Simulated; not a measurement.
Results of a calculation; reference values are marked as such.
All-electron atom: I in [Kr] 4d10 5s2 5p5 (the NIST ground configuration). Level of theory: Dirac Kohn-Sham, OLYP, spin-unpolarised, spherical densities, finite nucleus; open shells fill j = l - 1/2 first; Fermi nuclear charge, rms radius 4.75 fm (a radial shooting solver on a logarithmic mesh with Libxc functionals).

Normalised radial functions P(r) = r R(r) (large component), r in bohr:

```
   r/bohr * 4p1/2, o 5s1/2 (the largest magnitude, 1.27, reaches the edge; | marks zero, & curves that meet)
   0.0026                             *o
 0.003468                             *o
 0.004625                             |*o
 0.006169                             |*o
 0.008228                             |*o
  0.01106                             | &
  0.01475                             | o*
  0.01968                             | o  *
  0.02625                             |o    *
  0.03501                             o       *
  0.04669                           o |         *
  0.06227                         o   |         *
  0.08306                         o   |       *
   0.1108                           o |*
   0.1478                     *       |o
   0.1971              *              |    o
   0.2628               *             |    o
   0.3506                           * |o
   0.4676                      o      |              *
   0.6236                    o        |                          *
   0.8318                           o |                         *
    1.118                             |        o     *
    1.492                             |     *          o
    1.989                             |*               o
    2.653                             *          o
    3.539                             *    o
     4.72                             * o
    6.295                             &
    8.396                             &
```

4p1/2: eigenvalue -135.40 eV, 2 radial nodes at r = 0.116, 0.365 bohr, <r> = 0.772 bohr, 90 % of the charge inside 1.13 bohr. 5s1/2: eigenvalue -17.213 eV, 4 radial nodes at r = 0.0338, 0.134, 0.358, 0.882 bohr, <r> = 1.96 bohr, 90 % of the charge inside 2.87 bohr.

The run behind this took 0.19 s (wall time) on one thread (processor not recorded).
